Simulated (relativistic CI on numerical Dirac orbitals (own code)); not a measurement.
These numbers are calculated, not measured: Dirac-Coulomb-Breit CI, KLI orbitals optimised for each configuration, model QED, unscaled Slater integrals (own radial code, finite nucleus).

The strongest absorption lines from the ground level of an ion, among the configurations computed and to levels below about 6140 eV (vacuum wavelength in nm, gf): 0.21324 (5.5), 0.21382 (5.5), 0.21383 (7), 0.21460 (1.4), 0.21471 (1.5), 0.24852 (1.5), 0.24931 (1.7), 1.1277 (0.7).

(1) Which ion is it?
A. Ds LXXXII
B. Ds LXXXIV
C. Lr LXXVII
D. Ds LXXXVI

Results:

(1) B. Ds LXXXIV has 27 electrons and the ground level 3s2 3p6 3d9 2D_5/2; the strongest line goes to 3s2 3p6 3d8 4f 2D°_5/2. The pattern of lines fixes the number of electrons, and along that sequence the line energies rise steadily with the charge (about as its square where n changes within one kind of shell, about linearly where n is kept but much faster in heavy ions where fine structure, which grows about as Z⁴, sets the gap, and irregularly where shells cross), which fixes Z. Configurations outside the model, such as inner-shell arrays, can give stronger lines. At this charge energies of transitions that change n are usually good to better than 1 %, and those within a shell (Δn = 0) to a few per cent.

LS names give the leading component of a level, which can be under half, so a name can repeat, a term be missing and a line seem to break the LS rules.

Cost: the calculation behind this took 1.1 s of wall time on one thread (processor not recorded).
